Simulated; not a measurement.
Results of a calculation; reference values are marked as such.
Ca III, configuration [He] 2s2 2p5.5 3s2 3p6 4p0.5 (fractional occupations, a model configuration). Code: a radial shooting solver on a logarithmic mesh with Libxc functionals. Model: Dirac Kohn-Sham, BLYP, spin-unpolarised, spherical densities, finite nucleus; open shells are shared between the two j in proportion to 2j + 1; Fermi nuclear charge, rms radius 3.4776 fm.

Spin-orbit splittings of the eigenvalues, e(l+1/2) - e(l-1/2), with zeta = 2 splitting/(2l+1) and mean radii in bohr:

[
 {"shell": "2p", "occ.": "5.5", "splitting (eV)": "3.789", "zeta (eV)": "2.526", "<r> j=l-1/2": "0.3220", "<r> j=l+1/2": "0.3244"},
 {"shell": "3p", "occ.": "6", "splitting (eV)": "0.4346", "zeta (eV)": "0.2897", "<r> j=l-1/2": "1.200", "<r> j=l+1/2": "1.207"},
 {"shell": "4p", "occ.": "0.5", "splitting (eV)": "0.05412", "zeta (eV)": "0.03608", "<r> j=l-1/2": "3.598", "<r> j=l+1/2": "3.612"}
]

The calculation behind this took 0.09 s (wall time) on one thread (processor not recorded).
